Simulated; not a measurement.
Calculated with an electronic-structure code (gas phase, PBE0-D4/def2-TZVP geometries, no zero-point term in ΔE). CCSD(T)/CBS adds triple-zeta CCSD(T) − MP2 to the extrapolated MP2 energy (def2 sets, frozen cores). This one scheme is used for every species. DFT in def2-TZVPP. Each species was taken in one conformer, which may not be the lowest.

Consider the formal exchange of groups at a B–C bond: `C#CBF` + `B[SiH2]C` → `B[SiH](C)BF` + acetylene.

CCSD(T)/CBS gives +71.3 kJ/mol.

(1) Another level gave +79.1 kJ/mol. Which?
A. PBE0/def2-TZVPP
B. PBE/def2-TZVPP
C. MP2/def2-TZVPP
D. HF/def2-TZVPP

Largest T1 diagnostic among the species: 0.015.

Results:

(1) C. MP2/def2-TZVPP 79.1, PBE0 71.0, PBE 66.8, HF/def2-TZVPP 89.5 kJ/mol.

In def2-TZVPP, CCSD(T) changes the Hartree–Fock value by −16.7 kJ/mol (the triples alone add −1.6 kJ/mol) and MP2 changes it by −10.4 kJ/mol. From PBE to PBE0 (25 % exact exchange), in def2-TZVPP and without D4, ΔE moves by +4.2 kJ/mol. The D4 term adds −3.6 kJ/mol with B3LYP and −2.2 kJ/mol with PBE0; it sums over pairs of atoms, weighted by their polarisabilities, and B3LYP, whose exchange is more repulsive, gets the larger term.

B3LYP here is the variant with VWN-RPA as its local correlation; programs differ in this.

CCSD(T)/CBS has its own doubt, a few kJ/mol and more with outer-core shells, so smaller differences from it don't rank the levels.

Wall times of runs on species here (4 to 12 atoms): PBE0-D4/def2-TZVPP single point (4 runs), 0.4 to 3.4 s each on 2 to 4 threads; PBE0-D4/def2-TZVP vibrational analysis (3 runs), 6 to 82 s each on 2 threads. They ran on Arm Neoverse V1 or Arm Neoverse V2 (where recorded). Some hosts were shared, and the program was a development build.
